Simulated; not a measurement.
Np71+, configuration [Ar] 3d4 (the NIST ground configuration). Calculated with a radial shooting solver on a logarithmic mesh with Libxc functionals: Dirac Kohn-Sham, exchange-only PBE, spin-unpolarised, spherical densities, finite nucleus; open shells fill j = l - 1/2 first; Fermi nuclear charge, rms radius 5.7436 fm.

Unscreened Slater integrals over Kohn-Sham orbitals (hartree). Large and small components are both included. Empty in this configuration: 3d5/2.

F0(3d3/2,3d3/2): 7.2679
F2(3d3/2,3d3/2): 3.7163
F0(3d3/2,3p3/2): 6.5712
F2(3d3/2,3p3/2): 3.0567
G1(3d3/2,3p3/2): 3.0623
G3(3d3/2,3p3/2): 2.0750
F0(3d3/2,3p1/2): 7.0291
G1(3d3/2,3p1/2): 3.8247
F0(3d3/2,3s1/2): 6.7579
G2(3d3/2,3s1/2): 2.6702
F0(3d3/2,3d5/2): 7.1285
F2(3d3/2,3d5/2): 3.6672
G2(3d3/2,3d5/2): 3.5467
G4(3d3/2,3d5/2): 2.2955
F0(3p3/2,3p3/2): 6.1729
F2(3p3/2,3p3/2): 3.0476
F0(3p3/2,3p1/2): 6.5189
G2(3p3/2,3p1/2): 2.9981
F0(3p3/2,3s1/2): 6.3094
G1(3p3/2,3s1/2): 4.0455
F0(3p3/2,3d5/2): 6.4704
F2(3p3/2,3d5/2): 3.0762
G1(3p3/2,3d5/2): 3.1653
G3(3p3/2,3d5/2): 2.1467
F0(3p1/2,3p1/2): 6.9639
F0(3p1/2,3s1/2): 6.6888
G1(3p1/2,3s1/2): 4.0693
F0(3p1/2,3d5/2): 6.9032
G3(3p1/2,3d5/2): 2.4712
F0(3s1/2,3s1/2): 6.4737
F0(3s1/2,3d5/2): 6.6503
G2(3s1/2,3d5/2): 2.7261
F0(3d5/2,3d5/2): 7.0000
F2(3d5/2,3d5/2): 3.6310
F4(3d5/2,3d5/2): 2.3520

Run time: the run behind this took 0.05 s (wall time) on one thread (processor not recorded).
